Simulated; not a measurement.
Consider the redistribution: `[SiH3][SiH]1[SiH2]S1` + `N[CH2][GaH][OH]` → `[OH][GaH][CH2][SiH3]` + `N[SiH]1[SiH2]S1`.

Program: an electronic-structure code. Geometries: PBE0-D4/def2-TZVP. ΔE: electronic, gas phase. CCSD(T)/CBS is the MP2 limit (def2-TZVPP, def2-QZVPP) plus CCSD(T) − MP2 in def2-TZVPP, frozen cores. DFT in def2-TZVPP. B3LYP here is the variant with VWN-RPA as its local correlation; programs differ in this. For Ga outer-core shells are correlated without core-valence functions, which leaves a few kJ/mol of doubt a bond. Scalar relativity is left out up to krypton. Each species was taken in one conformer, which may not be the lowest.

| level | ΔE (kJ/mol) |
| --- | --- |
| B2PLYP | -155.6 |
| PBE | -129.9 |
| PBE0 | -140.9 |
| B3LYP | -146.6 |
| HF/def2-TZVPP | -166.4 |
| SCS-MP2/def2-TZVPP | -164.3 |
| CCSD(T)/def2-TZVPP | -155.9 |
| CCSD/CBS(def2) | -160.6 |

(1) What does CCSD(T)/CBS give? (Estimate.)

Largest T1 diagnostic among the species: 0.014.

Results:

(1) The program gave: -158.7 kJ/mol. The listed levels differ from it by 3.1, 28.8, 17.8, 12.1, -7.7, -5.6, 2.8, -1.9 kJ/mol.

From PBE to PBE0 (25 % exact exchange), in def2-TZVPP and without D4, ΔE moves by −11.0 kJ/mol.

CCSD(T)/CBS has its own doubt, a few kJ/mol and more with outer-core shells, so smaller differences from it don't rank the levels.

Wall times of runs on species here (9 to 11 atoms): PBE0-D4/def2-TZVPP single point (4 runs), 2.5 to 7.5 s each on 2 to 4 threads; PBE0-D4/def2-TZVP vibrational analysis (2 runs), 2.4 to 4 min each on 2 threads. They ran on Arm Neoverse V1 or Arm Neoverse V2. The hosts were shared, and the program was a development build.
